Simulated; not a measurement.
Isoelectronic series with 63 electrons, each ion in its NIST ground configuration. Method: Dirac Kohn-Sham, BLYP, spin-unpolarised, spherical densities, finite nucleus; open shells are shared between the two j in proportion to 2j + 1; Fermi nuclear charge, rms radius of each element as measured or else 0.836 A^(1/3) + 0.57 fm; computed with a radial shooting solver on a logarithmic mesh with Libxc functionals. Total energies (hartree) and mean radii <r> (bohr):

ion             configuration  E (hartree)   4f7/2   4f5/2
Eu               [Xe] 4f7 6s2  -10852.2003  0.9913  0.9682
Er5+   [Kr] 4d10 4f10 5s2 5p5  -13093.0336  0.7222  0.7132
Ta10+  [Kr] 4d10 4f13 5s2 5p2  -15593.9754  0.5937  0.5868
Pt15+  [Kr] 4d10 4f14 5s2 5p1  -18368.1195  0.4967  0.4910
Bi20+  [Kr] 4d10 4f14 5s2 5p1  -21425.7017  0.4264  0.4213
Ra25+  [Kr] 4d10 4f14 5s2 5p1  -24783.5880  0.3759  0.3710
Np30+  [Kr] 4d10 4f14 5s2 5p1  -28464.0686  0.3372  0.3325
Cf35+  [Kr] 4d10 4f14 5s2 5p1  -32493.3475  0.3063  0.3016
Lr40+  [Kr] 4d10 4f14 5s2 5p1  -36905.7971  0.2810  0.2763

Run times: 9 timed runs behind this took 0.16 to 0.21 s of wall time each (median 0.19 s), on one thread (processor not recorded).
